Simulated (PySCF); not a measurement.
Computed at ωB97X-D3(BJ)/ma-def2-TZVP // PBE0-D3(BJ)/def2-SVP with PySCF (density fitting, grid level 2). The prefix ma- adds one diffuse s and one diffuse p function on all atoms but H. ωB97X-D3(BJ) is ωB97X-V with D3(BJ) in place of VV10. Zero-point energies come from unscaled PBE0-D3(BJ)/def2-SVP harmonic frequencies.

Task: Rank by ionisation energy (adiabatic, 0 K with zero-point energy, eV), lowest first.
A. 1,2-dichloroethane, `ClCCCl` (C2H4Cl2)
B. isoxazole, `c1cnoc1` (C3H3NO)
C. aziridine, `C1CN1` (C2H5N)
D. tetrachlorosilane, `Cl[Si](Cl)(Cl)Cl` (Cl4Si)
E. azetidine, `C1CNC1` (C3H7N)
F. `Clc1ncn[nH]1` (C2H2ClN3)

Result: E (8.22), C (9.22), F (9.70), B (9.89), A (11.03), D (11.54).

Others at the same level:
```
                          molecule  ionisation energy (adiabatic, 0 K with zero-point energy, eV)
    dimethylphosphine, CPC (C2H7P)                                                           8.28
                phosphine, P (PH3)                                                           9.85
methylene chloride, ClCCl (CH2Cl2)                                                          11.28
```

Notes. tetrachlorosilane: Cl3 and Cl4 are equivalent in the parent, but the relaxed radical cation is symmetry-broken (Td to C2v), as a Jahn-Teller-type distortion or an artefact of the method; its spin populations, distances and adiabatic value belong to that structure.

Time and hardware: 9 timed runs behind this (inputs of 4 to 11 atoms) needed 25 s to 7.9 min of wall time each (median 5.9 min), on one thread of various Arm Neoverse and Intel Xeon processors. The hosts were shared with other jobs, which can slow a run.
